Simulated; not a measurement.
All-electron atom: the ruthenium ion Ru2+ in [Kr] 4d6.

Method: scalar-relativistic Kohn-Sham, PBE, spin-unpolarised, spherical densities, point nucleus; computed with a radial shooting solver on a logarithmic mesh with Libxc functionals.

Energy parts (hartree):
part                        energy
total                  -4529.81631
kinetic                 4684.36062
electron-nucleus      -10896.63674
Hartree                 1815.27428
exchange-correlation    -132.81448

Orbitals (lengths in bohr, moments of r in powers of bohr; r(90%) holds 90 % of the orbital's charge):
orbital  occ.  eigenvalue (hartree)  r(90%)      <r^4>     <r^2>
1s          2             -806.9407  0.0599  5.908e-06  0.001510
2s          2             -116.6620   0.225   0.001076   0.02501
2p          6             -104.5600   0.207  0.0007708   0.01969
3s          2             -21.15986   0.594    0.05309    0.1856
3p          6             -17.18277   0.608    0.05778    0.1888
3d         10             -10.78457   0.611    0.05956    0.1767
4s          2              -3.54654    1.48      2.060     1.169
4p          6              -2.44066    1.66      3.256     1.437
4d          6              -0.88701    2.41      14.61     2.782

The highest occupied level is 4d at -24.137 eV. For comparison, the ionisation energy in NIST's Atomic Spectra Database is 28.470 eV (semi-empirical). In exact Kohn-Sham theory the highest level is minus the ionisation energy, but local and semilocal functionals leave it too shallow, through self-interaction and a potential that decays too fast; potentials with the right tail come closer. Summed over all electrons, <r^2> = 31.09 bohr^2, which gives a Langevin (diamagnetic) susceptibility term of -24.6 x 10^-6 cm^3/mol.

Beside tabulated values, note that spin-unpolarised runs miss the spin-polarisation part of the exchange energy of open shells.

Run time: the calculation behind this needed 0.1 s of wall time on one thread (processor not recorded).
